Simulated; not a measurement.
`B[SiH](F)[SiH2][SiH3]` + HBr → `[SiH3][SiH2]Br` + `B[SiH2]F` at 400 K and 1 bar (cleavage of the Si–Si bond).

Computed with an electronic-structure code on PBE0-D4/def2-TZVP structures; ΔE is electronic, products minus reactants. CCSD(T)/CBS adds triple-zeta CCSD(T) − MP2 to the extrapolated MP2 energy (def2 sets, frozen cores). For Br outer-core shells are correlated without core-valence functions, which leaves a few kJ/mol of doubt a bond. Scalar relativity is left out up to krypton. Each species was taken in one conformer, which may not be the lowest.

```tsv
species	CCSD(T)/CBS energy (Eh)	H − E (kJ/mol)	S (J/(mol·K))
`B[SiH](F)[SiH2][SiH3]`	-996.64863	239.2	467.6
HBr	-2573.91920	27.6	207.2
`[SiH3][SiH2]Br`	-3154.51510	140.8	364.4
`B[SiH2]F`	-416.08532	126.8	313.5
```

H − E and S are ideal-gas, rigid-rotor, harmonic terms from PBE0-D4/def2-TZVP, for one conformer and one mirror image of each species. 1 Eh = 2625.50 kJ/mol, R = 8.31446 J/(mol·K).

**Question.** By hand: ΔE, ΔH, ΔS and ΔG.

**Answer.** ΔE = (-3154.51510) + (-416.08532) − (-996.64863) − (-2573.91920) = -0.03259 Eh = -85.6 kJ/mol. Δ(H − E) = 140.8 + 126.8 − 239.2 − 27.6 = 0.8, so ΔH = -84.8 kJ/mol. ΔS = 364.4 + 313.5 − 467.6 − 207.2 = 3.1 J/(mol·K). ΔG = -84.8 − 400 × (3.1)/1000 = -86.0 kJ/mol.

**Question.** By hand: the equilibrium constant, and the temperature at which ΔG would vanish if ΔH and ΔS stayed fixed.

**Answer.** log₁₀ K = −ΔG/(RT ln 10) = 11.2. ΔH and −TΔS have one sign here, so there is no such temperature. One of them is within its doubt of zero, so this could turn.

The number of gas molecules stays the same, so ΔS is small and ΔH decides. A doubt of 5 kJ/mol in ΔE shifts log₁₀ K by 0.7 here. Other conformers and mirror images would add mixing entropy, several J/(mol·K) or more a flexible species. Modes under 60 cm⁻¹, often nearly free rotors, make the harmonic entropy too high. These are equilibria of isolated gas molecules and say nothing of rates. Largest T1 diagnostic: 0.014 (customary marks: 0.02 for closed shells, 0.045 for open ones).

Wall times of runs on species here (2 to 13 atoms): PBE0-D4/def2-TZVP relaxation (4 runs), 2.5 to 32 s each; PBE0-D4/def2-TZVP vibrational analysis (4 runs), 3.5 s to 2.9 min each. They ran on 2 to 4 threads of various AMD EPYC and Intel Xeon processors (where recorded). Some hosts were shared, so the times are rough. The program was a development build.
